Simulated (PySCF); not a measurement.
silyl(silyloxy)silane (H8OSi3), SMILES O([SiH2][SiH3])[SiH3]. Atoms are numbered in the order given.

```xyz
12

Si     1.7505     1.1387     0.6002
O      1.1876    -0.2873    -0.0406
Si    -0.1447    -1.0762    -0.6621
Si    -2.1317    -0.0231     0.0408
H      2.4023     1.9535    -0.4593
H      2.7374     0.8285     1.6649
H      0.6179     1.9150     1.1813
H     -0.0721    -1.0794    -2.1509
H     -0.1129    -2.4883    -0.1934
H     -2.1876     1.3789    -0.4628
H     -3.3110    -0.7667    -0.4887
H     -2.2117     0.0058     1.5288
```

The structure is a stationary point at TPSSh-D3(BJ)/def2-SVP. Other conformers were not sampled.

These are M06-2X/def2-TZVP run with PySCF values and carry that method's errors.

ESP charges are fitted to the potential on shells at 1.4 to 2.0 van der Waals radii. Atomic charges (e):

```csv
atom,IAO,Mulliken,Löwdin,ESP fit,meta-Löwdin
Si1,0.92,0.32,0.16,0.34,0.78
O2,-0.91,-0.46,-0.04,-0.32,-0.85
Si3,0.78,0.30,0.07,0.36,0.68
Si4,0.28,0.00,0.11,0.05,0.19
H5,-0.15,-0.03,-0.05,-0.06,-0.12
H6,-0.15,-0.03,-0.05,-0.06,-0.11
H7,-0.16,-0.03,-0.05,-0.07,-0.12
H8,-0.15,-0.02,-0.04,-0.07,-0.11
H9,-0.14,-0.02,-0.03,-0.07,-0.11
H10,-0.11,-0.01,-0.03,-0.03,-0.08
H11,-0.10,-0.02,-0.03,-0.03,-0.07
H12,-0.11,-0.01,-0.03,-0.03,-0.08
```

Question: Give the Mayer and Wiberg (Löwdin basis) orders of the bonds. (The exact figures need the calculation; the answer reports its results.)

Answer: 
| bond | Mayer | Wiberg |
|---|---|---|
| Si1–O2 | 1.10 | 1.58 |
| O2–Si3 | 1.09 | 1.56 |
| Si3–Si4 | 0.94 | 1.14 |
| Si1–H5 | 0.96 | 0.97 |
| Si1–H6 | 0.96 | 0.97 |
| Si1–H7 | 0.95 | 0.96 |
| Si3–H8 | 0.95 | 0.94 |
| Si3–H9 | 0.95 | 0.94 |
| Si4–H10 | 0.95 | 0.96 |
| Si4–H11 | 0.96 | 0.96 |
| Si4–H12 | 0.95 | 0.96 |
